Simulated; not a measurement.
Reactions of CH₄BrNOSi, SMILES `N=C(Br)[SiH2]O`.

Gas-phase electronic energies from the program, PBE0-D4/def2-TZVP geometries. CCSD(T)/CBS is the MP2 limit (def2-TZVPP, def2-QZVPP) plus CCSD(T) − MP2 in def2-TZVPP, frozen cores. This one scheme is used for every species, atoms too. For atomizations the MP2-based limit and the directly extrapolated one differ by several kJ/mol either way, and by 10 to 25 for some Ge, Se and Sn compounds, so smaller differences from it don't rank the levels. Functionals use def2-TZVPP. No spin–orbit coupling; open shells (•) take unrestricted orbitals. Spin–orbit coupling would lower the free atoms: a little for C, O, Si; clearly for Br. Bonds to Br, Ga are less sure, by a few kJ/mol each and by 10 to 20 or more in all where they break to atoms, as the def2 sets lack core-valence functions. Scalar relativity is left out up to krypton. One conformer a species, not always the lowest.

```tsv
reaction	MP2/CBS(def2) (kJ/mol)	PBE0-D4 (kJ/mol)	B2PLYP (kJ/mol)	ωB97M-V (kJ/mol)	CCSD(T)/CBS(def2) (kJ/mol)
`N=C(Br)[SiH2]O` → `N=CBr` + `O[SiH]`	214	203	186	187	196
`N=C(Br)[SiH2]O` → `N=C(O)Br` + `[SiH2]`	401	369	367	362	377
`N=C(Br)[SiH2]O` + `[NH2][GaH2]` → `[NH2][GaH][SiH2]O` + `N=CBr`	10	-2	4	8	4
`N=C(Br)[SiH2]O` → Br• + C• + 4 H• + N• + O• + Si•	3275	3178	3147	3192	3194
`N=C(Br)[SiH2]O` → `C=N[SiH](O)Br`	-191	-177	-182	-185	-186
`N=C(Br)[SiH2]O` + `C#COC` → `C#C[SiH2]O` + `COC(=N)Br`	-100	-85	-92	-91	-94
`N=C(Br)[SiH2]O` + H₂ → `N=C[SiH2]O` + HBr	-37	-43	-47	-48	-47
`N=C(Br)[SiH2]O` + H₂ → `N=CBr` + silanol	1	-7	-13	-7	-5
`N=C(Br)[SiH2]O` + H₂S → `N=C(S)[SiH2]O` + HBr	-17	-20	-15	-16	-16
`N=C(Br)[SiH2]O` + `BN` → `BN[SiH2]O` + `N=CBr`	-48	-42	-48	-47	-47
```

Largest T1 diagnostic: 0.016, for `O[SiH]`.

Wall times of runs on species here (2 to 10 atoms): PBE0-D4/def2-TZVPP single point (19 runs), 0.05 to 3.8 s each; wB97M-V/def2-TZVPP single point (19 runs), 0.15 to 14 s each; MP2/def2-QZVPP single point (11 runs), 4.3 to 23 s each; CCSD(T)/def2-TZVPP single point (19 runs), 0.1 s to 3.3 min each. They ran on 2 to 4 threads of various AMD EPYC, Arm Neoverse and Intel Xeon processors (where recorded). Some hosts were shared, and the program was a development build.
